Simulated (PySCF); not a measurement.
# Radial density of Th⁸³⁺ (thorium, charge +83)

TPSSh, [He] 2s2 2p3, high-spin 4S determinant. Calculation: PySCF 2.14, in an even-tempered Gaussian basis (17 s from 71 bohr⁻², ratio 2.2; 10 p from 93 bohr⁻², ratio 2.2; 5 d from 340 bohr⁻², ratio 2.4; 5 f from 510 bohr⁻², ratio 2.4; 4 g from 760 bohr⁻², ratio 2.4); the non-relativistic Hamiltonian (point nucleus).

```tsv
r (bohr)	4πr²ρ (e/bohr)	4πr²(ρα − ρβ)
0.000277	0.4720	0.0000
0.000466	1.291	0.0001
0.000784	3.448	0.0004
0.00132	8.860	0.0023
0.00222	21.31	0.0141
0.00373	45.90	0.0928
0.00628	82.08	0.5824
0.0106	108.0	3.1806
0.0178	90.51	13.4530
0.0299	66.02	37.0646
0.0502	81.86	49.9576
0.0845	41.53	20.3259
0.142	2.604	1.1078
0.239	0.006283	0.0022
```

A non-relativistic calculation at this Z misses sizeable relativistic shifts. Spin-orbit coupling, which splits the p, d and f shells strongly at this Z, is absent. Spin-orbit coupling is strong in this species (close to jj coupling), so the high-spin LS determinant is a model state, not a physical level.
